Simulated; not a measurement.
Complexes of Cu with 10 d electrons: PBE-D4/def2-SVP single points on relaxed structures, gas phase. Binding counts from free atoms in the multiplicity of their measured ground term, without zero-point energy. Names give formal oxidation states. The structures are stationary points that may keep the symmetry of their start.

Estimate the order by LUMO (eV), lowest first.
A. Cu(AsH3)(SMe) (CH6AsCuS) (singlet)
B. Cu(tfac)(CO) (C6H4CuF3O3) (singlet)
C. Cu(NH3)(SH) (CuSNH4) (singlet)
D. Cu(PMe2H)H (C2H8CuP) (singlet)
E. Cu(NCMe)(OtBu) (C6H12CuNO) (singlet)

B (-2.85), E (-1.61), A (-1.38), C (-1.13), D (-0.76).

In full:

| species | atoms | state | geometry | HOMO (eV) | LUMO (eV) | gap (eV) | binding per atom (eV) | point group (within 0.1 Å) |
| --- | --- | --- | --- | --- | --- | --- | --- | --- |
| Cu(NCMe)(OtBu) (C6H12CuNO) | 21 | singlet | PBE-D4/def2-SVP | -4.01 | -1.61 | 2.40 | 4.33 | – |
| Cu(PMe2H)H (C2H8CuP) | 12 | singlet | PBE-D4/def2-SVP | -4.56 | -0.76 | 3.80 | 3.45 | Cs |
| Cu(THT)(CN) (C5H8CuNS) | 16 | singlet | PBE-D4/def2-SVP | -5.49 | -1.63 | 3.86 | 4.39 | – |
| Cu(tfac)(CO) (C6H4CuF3O3) | 17 | singlet | PBE-D4/def2-SVP | -5.69 | -2.85 | 2.85 | 5.11 | – |
| Cu(NCMe)F (C2H3CuFN) | 8 | singlet | PBE-D4/def2-SVP | -4.91 | -1.62 | 3.30 | 4.33 | C3v |
| Cu(NCMe)Cl (C2H3ClCuN) | 8 | singlet | B3LYP-D4/def2-SVP | -4.87 | -1.66 | 3.22 | 4.24 | C3v |
| Cu(AsH3)(SMe) (CH6AsCuS) | 10 | singlet | PBE0-D4/def2-SVP | -3.94 | -1.38 | 2.56 | 3.09 | – |
| Cu(NH3)(SH) (CuSNH4) | 7 | singlet | r2SCAN-D4/def2-TZVP | -3.63 | -1.13 | 2.50 | 3.12 | – |
| Cu(NCMe)H (C2H4CuN) | 8 | singlet | B3LYP-D4/def2-SVP | -4.43 | -1.40 | 3.03 | 4.05 | C3v |

The gap (eV) runs from 2.40 (Cu(NCMe)(OtBu)) to 3.86 (Cu(THT)(CN)).

Run times: 27 of the runs behind this (inputs of 7 to 21 atoms) took 0.6 to 25 s of wall time each (median 4.2 s), on 2 to 4 threads of various AMD EPYC and Arm Neoverse processors, plus one NVIDIA H100 GPU for 2 of the runs. The hosts and some GPUs were shared, so the times are rough. The program was a development build.
